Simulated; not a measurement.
Reaction (formal exchange of groups at the Si–Si bond): `[SiH3][SiH2]CS` + `CCSS` → `SC[SiH2]SS` + `CC[SiH3]`

Isolated molecules relaxed with PBE0-D4/def2-TZVP; ΔE leaves out vibrations. CCSD(T)/CBS is the MP2 limit (def2-TZVPP, def2-QZVPP) plus CCSD(T) − MP2 in def2-TZVPP, frozen cores. DFT in def2-TZVPP. One conformer a species, not always the lowest.

CCSD(T)/CBS gives -18.4 kcal/mol.

(1) Another level gave -14.8 kcal/mol. Which?
A. ωB97X-V/def2-TZVPP
B. PBE-D4/def2-TZVPP
C. PBE0/def2-TZVPP
D. HF/def2-TZVPP

Largest T1 diagnostic among the species: 0.012.

Results:

(1) B. PBE-D4 -14.8, PBE0 -16.2, ωB97X-V -17.6, HF/def2-TZVPP -20.4 kcal/mol.

From PBE to PBE0 (25 % exact exchange), in def2-TZVPP and without D4, ΔE moves by −1.5 kcal/mol.

CCSD(T)/CBS has its own doubt, a few kJ/mol and more with outer-core shells, so smaller differences from it don't rank the levels.

Wall times of runs on species here: PBE0-D4/def2-TZVP vibrational analysis (2 runs), 1.7 to 3.1 min each. They ran on 2 threads of Arm Neoverse V1 (where recorded). Some shared hosts; development build.
